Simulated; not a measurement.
All-electron atom: Ge V in [Ar] 3d9.75 4f0.25 (fractional occupations, a model configuration). Method: Dirac Kohn-Sham, HCTH/407, spin-unpolarised, spherical densities, finite nucleus; open shells fill j = l - 1/2 first; Fermi nuclear charge, rms radius 4.0742 fm; computed with a radial shooting solver on a logarithmic mesh with Libxc functionals.

Normalised radial functions P(r) = r R(r) (large component), r in bohr:

r,3p3/2,4f7/2
0.002403,0.0021,0.0000
0.003205,0.0037,0.0000
0.00424,0.0064,0.0000
0.005656,0.0110,0.0000
0.007483,0.0187,0.0000
0.009981,0.0318,0.0000
0.01321,0.0527,0.0000
0.01761,0.0871,0.0000
0.0233,0.1387,0.0000
0.03108,0.2170,0.0000
0.04146,0.3256,0.0000
0.05485,0.4575,0.0000
0.07316,0.6007,0.0001
0.0968,0.7024,0.0002
0.1291,0.6917,0.0005
0.1708,0.4859,0.0011
0.2278,0.0340,0.0027
0.3015,-0.5605,0.0059
0.4021,-1.1113,0.0125
0.532,-1.3446,0.0248
0.7096,-1.1840,0.0485
0.9388,-0.7844,0.0911
1.252,-0.3713,0.1680
1.657,-0.1237,0.2887
2.21,-0.0248,0.4481
2.924,-0.0028,0.5552
3.9,-0.0001,0.5263
5.16,0.0000,0.3771
6.882,0.0000,0.1563
9.106,0.0000,0.0334
12.14,0.0000,0.0030

3p3/2: eigenvalue -169.12 eV, 1 radial node at r = 0.232 bohr, <r> = 0.645 bohr, 90 % of the charge inside 0.989 bohr. 4f7/2 (empty): eigenvalue -17.088 eV, 0 radial nodes, <r> = 3.73 bohr, 90 % of the charge inside 5.49 bohr.

Timing: the run behind this took 0.18 s on one thread (processor not recorded).
